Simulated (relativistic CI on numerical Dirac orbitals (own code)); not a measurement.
## Electric-dipole transitions in Mc LXXXVI

Computed by Dirac-Coulomb-Breit CI, KLI orbitals optimised for each configuration, a model potential for QED, unscaled Slater integrals (own radial code, finite nucleus).

Configuration list (outside the closed core [Ar]): 3d10.4s2, 3d10.4s.4p, 3d10.4p2, 3d10.4s.4d, 3d10.4s.4f, 3d10.4d2, 3d10.4f2, 3d10.4p.4d, 3d10.4p.4f, 3d10.4d.4f, 3d10.4s.5s, 3d10.4s.5p, 3d10.4s.5d, 3d10.4s.5f, 3d10.4s.5g, 3d9.4s2.4p, 3d10.4s.6s, 3d10.4s.6p, 3d10.4s.6d, 3d10.4s.6f, 3d9.4s2.4d, 3d10.4s.7s, 3d9.4s2.4f, 3d9.4s2.5s, 3d9.4s2.5p, 3d9.4s2.5d. Double excitations out of closed p, d and f shells are left out; levels of such configurations are missing from the list, as are those of other unlisted configurations, and high levels can miss mixing partners. These lack a partner that the ground configuration has and come out too high: 3d9.4s2.4p, 3d9.4s2.4d, 3d9.4s2.4f, 3d9.4s2.5s, 3d9.4s2.5p.

| λ vac (Å) | Lower | Upper | A (s⁻¹) | log gf | S velocity/length |
| --- | --- | --- | --- | --- | --- |
| 1.8292 | 3d10.4s2 1S_0 [1] | 3d9.4s2.4f 1P°_1 [164] | 2.77e+15 | 0.62 | 0.95 |
| 1.9616 | 3d10.4s2 1S_0 [1] | 3d9.4s2.4f 1P°_1 [156] | 2.53e+15 | 0.64 | 0.95 |
| 4.0317 | 3d10.4s.4p 3P°_2 [5] | 3d10.4s.5d 3D_3 [91] | 7.12e+13 | 0.08 | 0.99 |
| 4.2727 | 3d10.4s.4d 3D_1 [9] | 3d10.4s.5f 3F°_2 [97] | 1.23e+14 | 0.23 | 0.98 |
| 4.2877 | 3d10.4s.4d 3D_2 [10] | 3d10.4s.5f 3F°_3 [98] | 1.30e+14 | 0.40 | 0.98 |
| 4.5275 | 3d10.4s.4d 3D_3 [11] | 3d10.4s.5f 3F°_4 [99] | 1.49e+14 | 0.61 | 0.98 |
| 4.5512 | 3d10.4s.4d 1D_2 [13] | 3d10.4s.5f 1F°_3 [100] | 1.40e+14 | 0.48 | 0.98 |
| 4.9444 | 3d10.4s.4f 3F°_2 [17] | 3d10.4s.5g 3G_3 [101] | 2.44e+14 | 0.80 | 0.98 |
| 4.9478 | 3d10.4s.4f 3F°_3 [18] | 3d10.4s.5g 3G_4 [102] | 2.56e+14 | 0.93 | 0.98 |
| 5.0392 | 3d10.4s.4f 3F°_4 [19] | 3d10.4s.5g 3G_5 [103] | 2.62e+14 | 1.04 | 0.98 |
| 5.0511 | 3d10.4s.4f 1F°_3 [20] | 3d10.4s.5g 1G_4 [104] | 2.51e+14 | 0.94 | 0.98 |
| 5.6942 | 3d10.4s.4p 3P°_2 [5] | 3d10.4s.5s 3S_1 [40] | 9.18e+13 | 0.13 | 0.95 |
| 8.4839 | 3d10.4p.4d 3F°_2 [12] | 3d10.4d2 3F_2 [35] | 4.23e+13 | 0.36 | 1.02 |
| 8.5067 | 3d10.4s.4p 3P°_0 [2] | 3d10.4s.4d 3D_1 [9] | 2.87e+13 | -0.03 | 1.00 |
| 8.5393 | 3d10.4s.4p 3P°_1 [3] | 3d10.4s.4d 3D_2 [10] | 5.68e+13 | 0.49 | 1.01 |
| 8.5401 | 3d10.4p2 3P_1 [7] | 3d10.4p.4d 3P°_1 [29] | 3.48e+13 | 0.06 | 1.03 |
| 8.5491 | 3d10.4p2 1D_2 [8] | 3d10.4p.4d 3F°_3 [30] | 2.74e+13 | 0.32 | 1.02 |
| 8.5552 | 3d10.4p2 3P_0 [4] | 3d10.4p.4d 3D°_1 [14] | 5.63e+13 | 0.27 | 1.03 |
| 8.5895 | 3d10.4p2 3P_1 [7] | 3d10.4p.4d 3D°_2 [27] | 2.09e+13 | 0.06 | 1.02 |
| 8.5918 | 3d10.4p.4f 3G_4 [24] | 3d10.4d.4f 3H°_5 [62] | 3.92e+13 | 0.68 | 1.05 |
| 8.6024 | 3d10.4p2 1D_2 [8] | 3d10.4p.4d 3D°_2 [27] | 2.82e+13 | 0.19 | 1.02 |
| 8.6482 | 3d10.4p.4f 3G_3 [21] | 3d10.4d.4f 3H°_4 [56] | 4.07e+13 | 0.61 | 1.04 |
| 8.6715 | 3d10.4p.4d 3F°_3 [16] | 3d10.4d2 1G_4 [37] | 2.44e+13 | 0.39 | 1.03 |
| 8.6857 | 3d10.4p.4d 3D°_1 [14] | 3d10.4d2 3F_2 [35] | 4.14e+13 | 0.37 | 1.03 |
| 9.0050 | 3d10.4s.4d 3D_3 [11] | 3d10.4p.4d 3D°_3 [33] | 2.04e+13 | 0.24 | 1.01 |
| 9.0079 | 3d10.4s.4f 3F°_3 [18] | 3d10.4d2 1G_4 [46] | 1.90e+13 | 0.32 | 1.02 |
| 9.0150 | 3d10.4s.4p 3P°_2 [5] | 3d10.4p2 3P_2 [25] | 3.67e+13 | 0.35 | 1.01 |
| 9.0280 | 3d10.4s.4p 3P°_0 [2] | 3d10.4p2 3P_1 [7] | 2.47e+13 | -0.04 | 1.01 |
| 9.0770 | 3d10.4s2 1S_0 [1] | 3d10.4s.4p 1P°_1 [6] | 4.91e+13 | 0.26 | 0.93 |
| 9.0947 | 3d10.4s.4f 1F°_3 [20] | 3d10.4p.4f 1D_2 [50] | 3.66e+13 | 0.36 | 0.97 |
| 9.1211 | 3d10.4s.4f 3F°_4 [19] | 3d10.4p.4f 3F_4 [49] | 1.97e+13 | 0.35 | 1.00 |
| 9.1217 | 3d10.4s.4p 3P°_1 [3] | 3d10.4p2 1D_2 [8] | 2.21e+13 | 0.14 | 1.02 |
| 9.1329 | 3d10.4s.4d 3D_2 [10] | 3d10.4p.4d 3F°_3 [30] | 5.02e+13 | 0.64 | 1.01 |
| 9.1411 | 3d10.4s.4f 3F°_4 [19] | 3d10.4p.4f 3G_5 [47] | 3.41e+13 | 0.67 | 1.01 |
| 9.1984 | 3d10.4s.4f 1F°_3 [20] | 3d10.4p.4f 3D_3 [48] | 2.67e+13 | 0.37 | 1.00 |
| 9.2105 | 3d10.4s.4d 3D_3 [11] | 3d10.4p.4d 3F°_4 [31] | 3.60e+13 | 0.61 | 1.01 |
| 9.2115 | 3d10.4s.4p 1P°_1 [6] | 3d10.4p2 3P_2 [25] | 3.67e+13 | 0.37 | 1.01 |
| 9.2368 | 3d10.4s.4d 1D_2 [13] | 3d10.4p.4d 1D°_2 [32] | 2.82e+13 | 0.26 | 1.00 |
| 23.769 | 3d10.4p.4d 3F°_3 [30] | 3d10.4d2 1G_4 [46] | 4.57e+12 | 0.54 | 1.03 |
| 24.186 | 3d10.4p2 3P_2 [25] | 3d10.4p.4d 3D°_3 [33] | 4.45e+12 | 0.44 | 1.02 |
| 24.258 | 3d10.4s.4p 3P°_2 [5] | 3d10.4s.4d 3D_3 [11] | 2.65e+12 | 0.21 | 1.02 |
| 24.656 | 3d10.4p2 1D_2 [8] | 3d10.4p.4d 3F°_3 [16] | 2.23e+12 | 0.15 | 1.02 |
| 24.940 | 3d10.4s.4p 1P°_1 [6] | 3d10.4s.4d 1D_2 [13] | 2.36e+12 | 0.04 | 1.01 |
| 25.390 | 3d10.4p.4d 3D°_3 [33] | 3d10.4d2 3F_4 [53] | 4.16e+12 | 0.56 | 1.04 |
| 25.486 | 3d10.4d2 1G_4 [46] | 3d10.4d.4f 1H°_5 [67] | 4.12e+12 | 0.65 | 1.08 |

Terms are leading LS components. Brackets give the number of a level in order of energy, since labels repeat. The list gives strong lines, with weight on those to low levels, among the lowest 190 of 202 levels, so that lines to higher ones, which can be the strongest, are missing. Levels whose partners in the same complex of configurations lie outside the list can be far off, and so can their lines. Rates are taken at the computed energies, electric ones in the length gauge. A velocity-to-length ratio far from 1 marks an uncertain rate.

At this charge energies of transitions that change n are usually good to better than 1 %, and those within a shell (Δn = 0) to a few per cent.

(1) From the table, what is the radiative lifetime of 3d10.4d2 3F_2?

## Answers

(1) The listed rates from this level add up to about 8.37e+13 s⁻¹, 100 % of its decay; with all channels τ = 1.19e-14 s.

LS names give the leading component of a level, which can be under half, so a name can repeat, a term be missing and a line seem to break the LS rules.

The run behind this needed 3.4 s (wall time) on one thread of Intel Xeon Platinum 8259CL (Skylake/Cascade Lake). The host was shared with other jobs, which can slow a run.
